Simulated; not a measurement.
Values are calculated unless marked as measured or tabulated.
Task: Species: Fr14+. Configuration: [Xe] 4f14 5d5. Code: a radial shooting solver on a logarithmic mesh with Libxc functionals. Model: non-relativistic Kohn-Sham, LDA (Slater exchange, Perdew-Wang correlation), spin-unpolarised, spherical densities, point nucleus; relativity is left out, which matters for an element this heavy. Some entries of the table are withheld. Estimate them.

orbital,occ.,eigenvalue (eV),<1/r> (bohr^-1)
1s,2,(1),86.40
2s,2,(2),20.43
2p,6,(3),20.48
3s,2,-4004.709,7.999
3p,6,-3750.442,7.963
3d,10,-3274.330,(4)
4s,2,-1140.759,3.579
4p,6,-1026.100,3.501
4d,10,(5),3.343
4f,14,-519.9032,3.082
5s,2,-408.6857,1.670
5p,6,-364.8034,1.591
5d,5,(6),1.426

Result: 
(1) 1s eigenvalue (eV): -89597.54
(2) 2s eigenvalue (eV): -15539.74
(3) 2p eigenvalue (eV): -15014.50
(4) 3d <1/r> (bohr^-1): 7.909
(5) 4d eigenvalue (eV): -812.8788
(6) 5d eigenvalue (eV): -287.8092

The calculation behind this took 0.17 s of wall time on one thread (processor not recorded).
